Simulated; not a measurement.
Coupled-cluster diagnostics for Mo2O2⁺.

Geometry of the doublet (PBE0-D4/def2-TZVP):

```xyz
4

Mo    0.2204    0.6196    0.6747
Mo   -0.2297   -0.5322   -1.6695
O    -1.1643    0.5402    1.5677
O     1.1736   -0.6276   -0.5729
```

In the def2 sets Mo takes a core potential; there is no spin–orbit coupling. Correlated methods freeze 2 core orbitals; core or outer-core shells of Mo are correlated, in sets that lack core-valence functions. No other spin state of charge 1 was run. The geometry of the doublet was relaxed on an unsound state (⟨S²⟩ 2.89, where a pure state has 0.75). Another isomer (doublet) lies 1.02 eV lower at PBE0-D4/def2-TZVP; other spin states weren't run for this one.

**Question.** Estimate the CCSD(T) correlation energy, the shares of MP2 and (T), T1 and the reference's ⟨S²⟩ for: charge 1, doublet, own geometry in def2-TZVP; and the rough time on 4 threads of Arm Neoverse V2 on a shared host.

**Answer.** 
```json
{"state": "charge 1, doublet, own geometry", "basis": "def2-TZVP", "correlation (eV)": "-33.712", "MP2 share (%)": "95.1", "(T) share (%)": "5.7", "T1": "0.056", "⟨S²⟩ (pure)": "3.63 (0.75)", "wall time": "4.3 min", "remarks": "flagged by the program, large T1 (0.056), spin-contaminated (⟨S²⟩ 3.63)"}
```
Customary marks for T1 are 0.02 (closed shells), 0.045 (open shells) and about 0.05 (3d metals). T1 exceeds 0.02 in 1 of 1 rows and 0.045 in 1; the higher it lies, the less the single-reference result can be trusted.
